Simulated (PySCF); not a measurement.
The geometry has C5v symmetry (within 0.05 Å) and had no frequency check at the DFT level, so a distortion to lower symmetry isn't ruled out.

## SB11H11 (charge 0, multiplicity 1)

The numbers are results of ωB97X-D3(BJ)/def2-SVPD // PBE0-D3(BJ)/def2-SVP (PySCF), not measurements.

The HOMO is -11.59 eV. The dipole moment comes out as 3.51 D and the LUMO comes out as 0.29 eV. The HOMO–LUMO gap is 11.88 eV and the total energy is -678.3501 Ha. The cost is roughly 40 core-minutes.

```xyz
23

S     -0.9542     1.5448     0.8698
B      0.5560     1.6466    -0.4313
B     -0.5847    -1.4802     0.4610
B      0.9799    -0.8396     1.0394
B     -1.0860     0.9743    -1.0383
B      0.8965     0.9063     1.2576
B     -0.5348    -0.2237     1.6942
B      0.7519    -1.2173    -0.6854
B     -0.9092    -0.7747    -1.1484
B      0.4547     0.3021    -1.5644
B      1.6222     0.2620    -0.2123
B     -1.7600    -0.1816     0.2754
H      0.8372     2.7908    -0.6402
H     -0.9981    -2.5585     0.7860
H      1.6932    -1.4565     1.7810
H     -1.8360     1.6963    -1.6285
H      1.3917     1.5854     2.1094
H     -0.9386    -0.2543     2.8204
H      1.3203    -2.1376    -1.2035
H     -1.5564    -1.3449    -1.9822
H      0.7897     0.5074    -2.6980
H      2.7981     0.4384    -0.3721
H     -2.9334    -0.1858     0.5102
```
Charge 0, spin multiplicity 1.
